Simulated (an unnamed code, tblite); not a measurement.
Spin states of Cu(cat)(dadH) (C8H8CuN2O2), each relaxed with r2SCAN-D4/def2-SVP in the unnamed code. Electronic energies in the gas phase.

The xTB rows come from tblite. Correlated methods freeze 21 core orbitals. Single mean-field runs in def2-TZVP are fitted with def2-universal-jkfit.

Doublet geometry (C2 within 0.1 Å):

```xyz
21

Cu    0.176   -1.254   -0.149
O     1.111    0.395   -0.626
C     0.443    1.418   -0.213
C     0.850    2.762   -0.427
C     0.083    3.800    0.075
C    -1.115    3.546    0.799
C    -1.555    2.252    1.022
C    -0.805    1.155    0.518
O    -1.157   -0.076    0.663
H     1.775    2.941   -0.981
H     0.402    4.835   -0.081
H    -1.698    4.390    1.179
H    -2.475    2.040    1.573
N    -0.007   -2.922    0.893
C     0.237   -3.995    0.179
C     0.853   -3.756   -1.099
N     0.773   -2.523   -1.540
H    -0.549   -3.093    1.742
H    -0.007   -5.012    0.515
H     1.354   -4.563   -1.652
H     1.312   -2.341   -2.388
```

Quartet geometry (C2v within 0.1 Å):

Cartesian coordinates in Å:
```
Cu -0.659 1.089 -0.272
O -1.021 -0.843 -0.108
C 0.045 -1.488 0.194
C 0.092 -2.899 0.377
C 1.291 -3.502 0.702
C 2.488 -2.738 0.859
C 2.492 -1.368 0.690
C 1.281 -0.700 0.353
O 1.188 0.567 0.178
H -0.832 -3.470 0.254
H 1.333 -4.586 0.845
H 3.416 -3.256 1.117
H 3.399 -0.770 0.807
N -0.316 2.995 -0.441
C -1.411 3.686 -0.753
C -2.596 2.931 -0.903
N -2.477 1.618 -0.713
H 0.553 3.510 -0.328
H -1.397 4.775 -0.886
H -3.554 3.401 -1.160
H -3.313 1.048 -0.812
```

Run but left out: HF/STO-3G, HF/def2-TZVP, PBE0-D4/def2-TZVP, HSE06-D4/def2-TZVP, CAM-B3LYP-D4/def2-TZVP, LC-ωPBE/def2-TZVP, MP2/def2-TZVP (doublet: ⟨S²⟩ 1.31 to 2.68, where a pure state has 0.75); HF/def2-SVP, MP2/def2-SVP, CCSD/def2-SVP, CCSD(T)/def2-SVP (flagged by the program: other amplitudes).

Only these spin states were relaxed. Higher spins weren't run and may lie lower.

```
              level  quartet − doublet (kcal/mol)  lowest of these                                  remarks
           GFN1-xTB                          27.4          doublet                                        –
   PBE-D4/def2-TZVP                          10.8          doublet                                        –
r2SCAN-D4/def2-TZVP                           5.3          doublet  spin-contaminated (⟨S²⟩ 1.02) (doublet)
```

Q: Estimate the rows for GFN2-xTB, RPA@PBE/def2-TZVP.

A: 
```
            level  quartet − doublet (kcal/mol)  lowest of these
         GFN2-xTB                          19.8          doublet
RPA@PBE/def2-TZVP                           8.1          doublet
```

The xTB methods have no term that favours high spin, so they put low spin too low.

Q: How do the metal–ligand distances follow the spin state?

A: 
```json
{"state": "doublet", "donor atoms": "4", "mean metal–ligand distance (Å)": "1.965", "range (Å)": "1.96–1.97", "Mulliken spin on the metal (PBE0)": "0.48"}
{"state": "quartet", "donor atoms": "4", "mean metal–ligand distance (Å)": "1.958", "range (Å)": "1.94–1.97", "Mulliken spin on the metal (PBE0)": "0.65"}
```

⟨S²⟩ at PBE0-D4/def2-TZVP: doublet 1.33 (pure 0.75), quartet 3.77 (pure 3.75). The unpaired electrons of the quartet sit mostly on the ligands.

Cost: r2SCAN-D4/def2-TZVP single point in the unnamed code (2 runs), 8 to 14 s each on one NVIDIA H100 GPU, with 2 threads; PBE-D4/def2-TZVP single point in the unnamed code (2 runs), 10 to 15 s each on one NVIDIA H100 GPU, with 2 threads; r2SCAN-D4/def2-SVP relaxation in the unnamed code (2 runs), 50 to 71 s each on one NVIDIA H100 GPU, with 2 threads. The hosts and some GPUs were shared, so the times are rough. The unnamed code was a development build.
